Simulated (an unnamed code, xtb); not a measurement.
# Two structures of C2H2Al2

Structure I: `[Al][C]#[C][AlH2]`, a singlet. Structure II: a singlet given by its coordinates. Both are isolated molecules in the gas phase, relaxed with PBE0-D3(BJ)/pcseg-1.

I (Å):

```xyz
6

C    -0.2368   -0.1265   -0.2036
C     0.7015   -0.6041   -0.8479
Al   -1.6967    0.6095    0.7932
Al    2.2156   -1.3689   -1.8753
H    -2.2997   -0.2349    1.9902
H    -2.2507    2.0368    0.3861
```

II (Å):

```xyz
6

C    -0.1925    1.0808   -2.7907
C     0.6453    0.2025   -3.1602
Al    2.5843   -0.0711   -3.2335
Al    1.5037    1.9876   -2.3449
H     3.3452   -1.3451   -3.7810
H     1.5744    3.4250   -1.7037
```

Close contacts (Å): C1–C2 1.27, C1–Al4 1.97, C2–Al3 1.96, C2–Al4 2.14, Al3–Al4 2.49, Al3–H5 1.58, Al4–H6 1.58.

**Question.** Estimate which is lower in electronic energy at CCSD(T)/def2-TZVP, and by roughly how much.

**Answer.** The CCSD(T)/def2-TZVP calculation puts structure I lower, by 1.009 eV.

Level by level:

| level | geometry | E(II) − E(I) (eV) | departure from the last row (eV) | job, with rough time for the two |
| --- | --- | --- | --- | --- |
| PBE0-D3(BJ)/pcseg-1 | PBE0-D3(BJ)/pcseg-1 | +0.856 | −0.152 | optimisation, 26 s |
| HF/def2-TZVP | PBE0-D3(BJ)/pcseg-1 | +1.329 | +0.321 | part of the CCSD(T) run |
| MP2/def2-TZVP | PBE0-D3(BJ)/pcseg-1 | +0.997 | −0.012 | part of the CCSD(T) run |
| CCSD(T)/def2-TZVP | PBE0-D3(BJ)/pcseg-1 | +1.009 |  | single point, 43 s |

None of the levels shown reverses the order. The largest departure from CCSD(T)/def2-TZVP is that of HF/def2-TZVP, 0.321 eV. Levels run at GFN2-xTB geometries aren't shown.

With harmonic frequencies from PBE0-D3(BJ)/pcseg-1 (ideal gas, rigid rotor, one conformer each, 298.15 K, 1 atm): on the last row, ΔE + ΔZPE = +1.017, ΔH = +0.992, ΔG = +1.052 eV.

The correlated steps freeze 12 core orbitals. Programs: unnamed code; the last row on 1 thread of Arm Neoverse V1 on a shared host.

Timing: 12 timed runs behind this (inputs of 6 atoms), on one thread of Arm Neoverse V1. The machines were shared with other jobs. The unnamed code was a development build.
